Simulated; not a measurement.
Excited configurations of the thorium ion Th62+: one electron is placed in a higher orbital outside [Ar] 3d9. The ground configuration is [Ar] 3d10. Method: Dirac Kohn-Sham, PBE, spin-unpolarised, spherical densities, point nucleus; open shells are shared between the two j in proportion to 2j + 1; computed with a radial shooting solver on a logarithmic mesh with Libxc functionals. Excitation = E - E(ground); binding = E(ion) - E, where the ion is the core of charge +63; n* = 63/sqrt(2 binding) in atomic units. These energies are relativistic, and a one-electron ion of charge +63 with no core already has n* below n in this formula (Dirac formula, point nucleus, mean over j: 4d 3.977, 5s 4.904, 6p 5.940, 6d 5.971, 7p 6.938, 7d 6.969). The quantum defect is therefore taken as that value minus n*, so that it holds no relativistic shift of the bare ion. Eigenvalue and <r> are those of j = l + 1/2.

[
 {"outer orbital": "4d", "excitation (eV)": "3286.0", "binding (eV)": "3760.0", "n*": "3.790", "quantum defect": "0.188", "<r> (bohr)": "0.2978"},
 {"outer orbital": "5s", "excitation (eV)": "4367.2", "binding (eV)": "2678.8", "n*": "4.490", "quantum defect": "0.414", "<r> (bohr)": "0.4806"},
 {"outer orbital": "6p", "excitation (eV)": "5342.9", "binding (eV)": "1703.1", "n*": "5.631", "quantum defect": "0.309", "<r> (bohr)": "0.7515"},
 {"outer orbital": "6d", "excitation (eV)": "5433.8", "binding (eV)": "1612.2", "n*": "5.787", "quantum defect": "0.183", "<r> (bohr)": "0.7538"},
 {"outer orbital": "7p", "excitation (eV)": "5816.8", "binding (eV)": "1229.2", "n*": "6.628", "quantum defect": "0.310", "<r> (bohr)": "1.044"},
 {"outer orbital": "7d", "excitation (eV)": "5872.6", "binding (eV)": "1173.4", "n*": "6.784", "quantum defect": "0.185", "<r> (bohr)": "1.053"}
]

The Delta-SCF ionisation energy is 7046.0 eV (NIST Atomic Spectra Database: 6972 eV, theoretical). Self-interaction in the functional shifts the binding energies and quantum defects, so they are the method's values and not measured ones. Spin polarisation and multiplet splitting are left out, so open shells lie too high by an amount that depends on their filling. Sharing an open shell by 2j + 1 raises it above the true ground level by a part of the spin-orbit splitting, which enters the differences from NIST.

Beside tabulated values, note that spin-unpolarised runs miss the spin-polarisation part of the exchange energy of open shells.

Time and hardware: 8 timed runs behind this needed 0.07 to 0.09 s of wall time each (median 0.08 s), on one thread (processor not recorded).
